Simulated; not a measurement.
Candidate structures and what became of them. ZnH2. Multiplicity 3 throughout.

Atoms are numbered as in this geometry, which each start damages in one way:

```xyz
3

Zn     0.0000     0.0000     0.0000
H      0.2464    -1.4780     0.0797
H     -0.2464     1.4780    -0.0797
```
Charge 0, spin multiplicity 3.

Level of theory: frozen-core CCSD(T)/def2-TZVP, unrestricted as run.

```csv
,start,first stationary point,final structure,point group,ΔE (kcal/mol)
A,all coordinates scaled by 0.88,no bound minimum reached,separated HZn + H (closest contact Zn···H 5.6 Å),Cs,4.5
B,bond Zn1-H3 stretched by 1.4 A,no bound minimum reached,separated HZn + H (closest contact Zn···H 5.9 Å); against A: another conformation or arrangement,C∞v,4.5
C,bond Zn1-H2 stretched by 1.4 A,no bound minimum reached (mirror image of B),separated HZn + H (closest contact Zn···H 5.9 Å); against A: another conformation or arrangement,C∞v,4.5
D,"every atom displaced at random, sigma 0.30 A",minimum,same bonds,C2v,0.0
```

ΔE is the electronic energy of the final structure above the lowest one found. Bonds are judged by distance (1.2 times the sum of covalent radii, 1.32 for bridging hydrogen, 1.5 where pieces are held stiffly; atoms across a flat four-ring of two O, N, S or halogen bridges, and doubly bridged s-block atoms, are not joined). An optimiser finds the nearest stationary point, so a lower structure may exist.
Frozen core orbitals: 5, fewer than the noble-gas cores hold. The multiplicity was held at 3; other spin states were not compared. The triplet is an excited state: ground-state ZnH2 is a linear closed-shell singlet.
A: The run left the line of its start without a push: numerical noise or an electronic solution of lower symmetry bent it.
A, B, C: Which piece holds the spin is not read from the run.
A, B, C: Distances between the pieces and their soft modes are only loosely converged.
